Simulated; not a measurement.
Results of a calculation; reference values are marked as such.
Tc3+, configuration [Kr] 4d3 4f1 (not the ground configuration).

Level of theory: non-relativistic Kohn-Sham, exchange-only LDA, spin-polarised, spherical densities, point nucleus; open shells are filled with parallel spins first (spin-orbit coupling, left out, can overturn this in heavy ions); relativity is left out, which matters for an element this heavy (a radial shooting solver on a logarithmic mesh with Libxc functionals).

Energy parts (hartree):
| part | energy |
|---|---|
| total | -4195.55130 |
| kinetic | 4195.55130 |
| electron-nucleus | -9940.98008 |
| Hartree | 1666.48710 |
| exchange | -116.60961 |

Orbitals (lengths in bohr, moments of r in powers of bohr):
orbital,occ.,eigenvalue (hartree),<r^4>,<1/r>
1s up,1,-747.0632,7.188e-06,42.44
1s down,1,-747.0634,7.188e-06,42.44
2s up,1,-105.9280,0.001355,9.583
2s down,1,-105.9094,0.001355,9.583
2p up,3,-97.96631,0.0009050,9.585
2p down,3,-97.95222,0.0009048,9.586
3s up,1,-19.48406,0.06787,3.339
3s down,1,-19.47041,0.06768,3.340
3p up,3,-16.39131,0.06962,3.253
3p down,3,-16.37645,0.06936,3.253
3d up,5,-10.69439,0.06953,3.082
3d down,5,-10.67472,0.06905,3.083
4s up,1,-3.88595,2.523,1.269
4s down,1,-3.78126,2.472,1.277
4p up,3,-2.96383,3.597,1.162
4p down,3,-2.85318,3.511,1.171
4d up,3,-1.51180,10.56,0.9027
4d down,0,-1.38833,10.25,0.9124
4f up,1,-0.45750,342.9,0.3509
4f down,0,-0.34234,661.5,0.3114
5s up,0,-1.11626,78.30,0.5079
5s down,0,-0.98491,81.14,0.5053
5p up,0,-0.88576,131.7,0.4457
5p down,0,-0.75796,143.7,0.4391

The highest occupied level is 4f up at -12.449 eV. The configuration is held as typed, so some empty levels lie below it. Summed over all electrons, <r^2> = 37.13 bohr^2, which gives a Langevin (diamagnetic) susceptibility term of -29.4 x 10^-6 cm^3/mol. Virial ratio -V/T = 2.00000. The density falls to 0.001 e/bohr^3 at r = 4.18 bohr. The spin density at the nucleus is -1.768 e/bohr^3 (1s -0.040, 2s -0.375, 3s -0.097, 4s -1.255). Spin moment in Bohr magnetons: 4.

Timing: the run behind this took 0.17 s of wall time on one thread (processor not recorded).
